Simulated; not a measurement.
Computed with an electronic-structure code on PBE0-D4/def2-TZVP structures; ΔE is electronic, products minus reactants. CCSD(T)/CBS is the MP2 limit (def2-TZVPP, def2-QZVPP) plus CCSD(T) − MP2 in def2-TZVPP, frozen cores. This one scheme is used for every species. Functionals use def2-TZVPP. def2 core potentials past Kr. For W outer-core shells are correlated without core-valence functions, which leaves a few kJ/mol of doubt a bond. One conformer a species, not always the lowest.

Reaction (ligand exchange at a W–C bond): `[CH3][W]([NH2])(=[S])=[S]` + NH₃ → `[NH2][W]([NH2])(=[S])=[S]` + CH₄

`[CH3][W]([NH2])(=[S])=[S]`:

Z-matrix (Å, degrees):
```
C
W 1 2.106
H 1 1.094 2 109.8
H 1 1.093 2 110.1 3 119.8
H 1 1.094 2 109.8 3 -120.4
N 2 1.918 1 106.4 3 60.2
S 2 2.125 1 105.6 3 179.6
S 2 2.125 1 105.6 3 -59.2
H 6 1.011 2 123.5 1 97.5
H 6 1.011 2 123.5 1 -97.4
```

NH₃:

Cartesian coordinates in Å:
```
N -0.201 0.194 -0.038
H 0.708 0.532 -0.329
H -0.120 -0.077 0.934
H -0.387 -0.649 -0.567
```

`[NH2][W]([NH2])(=[S])=[S]`:

Cartesian coordinates in Å:
```
N 1.368 0.647 -0.695
W -0.196 0.400 0.411
N -1.053 -1.290 0.036
S 0.440 0.372 2.443
S -1.578 1.952 -0.055
H 2.298 0.367 -0.426
H 1.354 1.106 -1.594
H -0.845 -2.147 0.524
H -1.788 -1.409 -0.645
```

CH₄:

```xyz
5

C     0.000    0.000    0.000
H    -0.165    0.381    1.008
H    -0.861    0.239   -0.624
H     0.133   -1.081    0.037
H     0.893    0.461   -0.421
```

| level | ΔE (kcal/mol) |
| --- | --- |
| LDA (SPW92) | -20.1 |
| PBE-QIDH | -18.4 |
| revPBE | -19.0 |
| BLYP | -20.4 |
| RPA@PBE/def2-TZVPP | -17.7 |
| CCSD(T)/def2-SVP | -19.8 |
| HF/def2-TZVPP | -19.2 |
| MP2/CBS(def2) | -18.2 |

(1) What does CCSD(T)/CBS give? (Best estimate.)

Largest T1 diagnostic among the species: 0.022, so the coupled-cluster value is less sure than usual.

## Answers

(1) Computed: -17.8 kcal/mol. The listed levels differ from it by -2.3, -0.6, -1.2, -2.6, 0.1, -2.0, -1.4, -0.4 kcal/mol.

From r2SCAN to r2SCAN0 (25 % exact exchange), in def2-TZVPP and without D4, ΔE moves by +0.7 kcal/mol. Leaving LDA and LC-ωPBE aside and taking each functional with its dispersion term where it has one, the values, not all of them listed here, spread over 2.1 kcal/mol, from BLYP-D4 to ωB97M-V. LDA lies −0.8 kcal/mol from PBE without D4. At CCSD(T), def2-SVP lies −2.0 kcal/mol from the extrapolated value and def2-TZVPP +0.1 kcal/mol.

CCSD(T)/CBS has its own doubt, a few kJ/mol and more with outer-core shells, so smaller differences from it don't rank the levels.

Wall times of runs on species here (4 to 10 atoms): BLYP-D4/def2-TZVPP single point (4 runs), 0.25 to 3.7 s each on 2 to 4 threads; LC-wPBE/def2-TZVPP single point (3 runs), 0.75 to 4.2 s each on 2 to 4 threads; B97M-V/def2-TZVPP single point (4 runs), 1 to 14 s each on 2 to 4 threads; wB97M-V/def2-TZVPP single point (4 runs), 0.9 to 20 s each on 2 to 4 threads; MP2/def2-QZVPP single point (2 runs), 18 to 28 s each on 4 threads; CCSD(T)/def2-TZVPP single point (4 runs), 0.55 s to 6.1 min each on 2 to 4 threads. They ran on various AMD EPYC and Arm Neoverse processors (where recorded). Some hosts were shared, and the program was a development build.
